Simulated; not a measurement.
Program: an electronic-structure code.

Input:

```yaml
crystal:
  periodic: [false, false, false]
  atoms:
    - { symbol: "N", position_ang: [1.320965, -1.887353, 0.240073] }
    - { symbol: Si, position_ang: [1.098238, -0.220516, 0.624488] }
    - { symbol: Cl, position_ang: [-0.649864, 0.052732, 2.053709] }
    - { symbol: B, position_ang: [0.098314, 0.889311, -0.796472] }
    - { symbol: O, position_ang: [0.80284, 1.490763, -1.784825] }
    - { symbol: Al, position_ang: [-1.934614, 0.786073, -0.04542] }
    - { symbol: H, position_ang: [1.691866, -2.533835, 0.932356] }
    - { symbol: H, position_ang: [0.651067, -2.35567, -0.365433] }
    - { symbol: H, position_ang: [2.235874, 0.174448, 1.510468] }
    - { symbol: H, position_ang: [0.241873, 2.008063, -2.382855] }
    - { symbol: H, position_ang: [-2.75316, -0.546322, -0.387958] }
    - { symbol: H, position_ang: [-2.726398, 2.087207, 0.435968] }
basis:
  gaussian: { orbitals: cc-pVDZ }
hamiltonian:
  xc: b3lyp
  dispersion: d4
neb:
  order_check: false
  images: 7
  f_tol: 0.03
  max_iterations: 8
  final_atoms:
    - { symbol: "N", position_ang: [0.99999942, -1.4625414, 0.59809046] }
    - { symbol: Si, position_ang: [1.61412253, 0.51048666, 0.7752883] }
    - { symbol: Cl, position_ang: [-0.3168673, 0.8835569, 2.09338412] }
    - { symbol: B, position_ang: [0.32812809, 1.06030918, -0.82288833] }
    - { symbol: O, position_ang: [0.8774869, 1.66124191, -1.91396035] }
    - { symbol: Al, position_ang: [-1.60476231, 0.55652428, -0.0223577] }
    - { symbol: H, position_ang: [1.50245643, -1.94649894, -0.15300402] }
    - { symbol: H, position_ang: [-0.01742696, -1.52786142, 0.39211416] }
    - { symbol: H, position_ang: [1.18259506, -1.97843862, 1.46320981] }
    - { symbol: H, position_ang: [0.21166117, 1.96085152, -2.55176581] }
    - { symbol: H, position_ang: [-1.69147243, -1.07630642, 0.05863684] }
    - { symbol: H, position_ang: [-3.00891959, 1.30357736, 0.11735152] }
  initial_path:
    images:
      - { positions_ang: [[1.320965, -1.887353, 0.240073], [1.098238, -0.220516, 0.624488], [-0.649864, 0.052732, 2.053709], [0.098314, 0.889311, -0.796472], [0.80284, 1.490763, -1.784825], [-1.934614, 0.786073, -0.04542], [1.691866, -2.533835, 0.932356], [0.651067, -2.35567, -0.365433], [2.235874, 0.174448, 1.510468], [0.241873, 2.008063, -2.382855], [-2.75316, -0.546322, -0.387958], [-2.726398, 2.087207, 0.435968]] }
      - { positions_ang: [[1.27965528, -1.85510789, 0.29006012], [1.10302294, -0.16229189, 0.68789901], [-0.38844407, 0.09729126, 2.24764895], [0.08624138, 0.92554386, -0.6798756], [0.7364672, 1.64109281, -1.62640094], [-1.95945303, 0.73408122, -0.14853286], [1.62197567, -2.34204157, 0.55589], [0.52574606, -2.2710748, -0.15549676], [2.19465449, -0.09413099, 1.34521824], [0.38727941, 1.9217952, -2.27485887], [-2.725623, -0.56471738, -0.17740932], [-2.78452132, 1.91446115, -0.03004297]] }
      - { positions_ang: [[1.23834555, -1.82286278, 0.34004724], [1.10780789, -0.10406777, 0.75131002], [-0.12702414, 0.14185053, 2.4415889], [0.07416877, 0.96177673, -0.5632792], [0.6700944, 1.79142263, -1.46797687], [-1.98429207, 0.68208944, -0.25164572], [1.55208533, -2.15024814, 0.17942401], [0.40042512, -2.18647959, 0.05443948], [2.15343497, -0.36270998, 1.17996848], [0.53268581, 1.8355274, -2.16686275], [-2.69808599, -0.58311276, 0.03313935], [-2.84264464, 1.74171531, -0.49605394]] }
      - { positions_ang: [[1.19703583, -1.79061767, 0.39003435], [1.11259283, -0.04584366, 0.81472102], [0.13439579, 0.18640979, 2.63552885], [0.06209615, 0.99800959, -0.4466828], [0.6037216, 1.94175244, -1.30955281], [-2.0091311, 0.63009766, -0.35475857], [1.482195, -1.95845472, -0.19704199], [0.27510418, -2.10188439, 0.26437572], [2.11221546, -0.63128897, 1.01471872], [0.67809222, 1.7492596, -2.05886662], [-2.67054899, -0.60150814, 0.24368803], [-2.90076796, 1.56896946, -0.96206491]] }
      - { positions_ang: [[1.15572611, -1.75837256, 0.44002147], [1.11737777, 0.01238045, 0.87813203], [0.39581572, 0.23096906, 2.8294688], [0.05002353, 1.03424246, -0.3300864], [0.53734879, 2.09208226, -1.15112875], [-2.03397014, 0.57810588, -0.45787143], [1.41230467, -1.76666129, -0.57350798], [0.14978324, -2.01728919, 0.47431197], [2.07099594, -0.89986796, 0.84946897], [0.82349863, 1.6629918, -1.95087049], [-2.64301199, -0.61990352, 0.4542367], [-2.95889128, 1.39622362, -1.42807588]] }
      - { positions_ang: [[1.11679443, -1.68441477, 0.47953872], [1.24156396, 0.136907, 0.8524211], [0.21764496, 0.39411602, 2.64544763], [0.11954967, 1.04075914, -0.45328688], [0.62238332, 1.98437217, -1.34183665], [-1.92666818, 0.57271048, -0.348993], [1.43484261, -1.8116207, -0.46838199], [0.10798069, -1.89493224, 0.45376251], [1.84889572, -1.16951062, 1.00290418], [0.67053926, 1.73745673, -2.10109432], [-2.4051271, -0.73400424, 0.35533674], [-2.97139836, 1.37306205, -1.04171903]] }
      - { positions_ang: [[1.07786276, -1.61045698, 0.51905597], [1.36575015, 0.26143356, 0.82671017], [0.03947421, 0.55726298, 2.46142646], [0.18907581, 1.04727582, -0.57648736], [0.70741785, 1.87666208, -1.53254455], [-1.81936623, 0.56731508, -0.24011457], [1.45738055, -1.85658012, -0.363256], [0.06617814, -1.7725753, 0.43321306], [1.6267955, -1.43915329, 1.15633939], [0.5175799, 1.81192166, -2.25131815], [-2.16724221, -0.84810497, 0.25643677], [-2.98390544, 1.34990049, -0.65536218]] }
      - { positions_ang: [[1.03893109, -1.53649919, 0.55857322], [1.48993634, 0.38596011, 0.80099923], [-0.13869654, 0.72040994, 2.27740529], [0.25860195, 1.0537925, -0.69968785], [0.79245237, 1.76895199, -1.72325245], [-1.71206427, 0.56191968, -0.13123613], [1.47991849, -1.90153953, -0.25813001], [0.02437559, -1.65021836, 0.41266361], [1.40469528, -1.70879595, 1.3097746], [0.36462054, 1.88638659, -2.40154198], [-1.92935732, -0.96220569, 0.15753681], [-2.99641251, 1.32673892, -0.26900533]] }
      - { positions_ang: [[0.99999942, -1.4625414, 0.59809046], [1.61412253, 0.51048666, 0.7752883], [-0.3168673, 0.8835569, 2.09338412], [0.32812809, 1.06030918, -0.82288833], [0.8774869, 1.66124191, -1.91396035], [-1.60476231, 0.55652428, -0.0223577], [1.50245643, -1.94649894, -0.15300402], [-0.01742696, -1.52786142, 0.39211416], [1.18259506, -1.97843862, 1.46320981], [0.21166117, 1.96085152, -2.55176581], [-1.69147243, -1.07630642, 0.05863684], [-3.00891959, 1.30357736, 0.11735152]] }
  n_images: 5
```

Command:

```bash
$ dft run input.yaml --threads 2 --pin off --max-ram 3072MiB --backend cpu --events-out ev --progress --plain --runs-dir out
```

Question: What does the program answer?

Answer: The input was rejected before any iteration.

```
Error: YAML parse error: error: line 50 column 3: unknown field `n_images`, expected one of images, spring, climbing, order_check, relax_end_points, f_tol, exx_force_gate, max_iterations, max_displacement, density_extrapolation, optimiser, initial_path, freeze_fraction, magnetization_jump, magnetization_bend, levels_near_fermi, parallel_images, constraints, final_atoms
  --> <input>:50:3
   |
48 |       - { positions_ang: [[1.03893109, -1.53649919, 0.55857322], [1…
49 |       - { positions_ang: [[0.99999942, -1.4625414, 0.59809046], [1.…
50 |   n_images: 5
   |   ^ unknown field `n_images`, expected one of images, spring, climbing, order_check, relax_end_points, f_tol, exx_force_gate, max_iterations, max_displacement, density_extrapolation, optimiser, initial_path, freeze_fraction, magnetization_jump, magnetization_bend, levels_near_fermi, parallel_images, constraints, final_atoms
```

Cost: the B3LYP-D4/cc-pVDZ path search behind this (12 atoms in its input) lasted 0.04 s of wall time on 2 threads of AMD EPYC 7R43 (Zen 3). The host was shared, so the time is rough. The program was a development build.
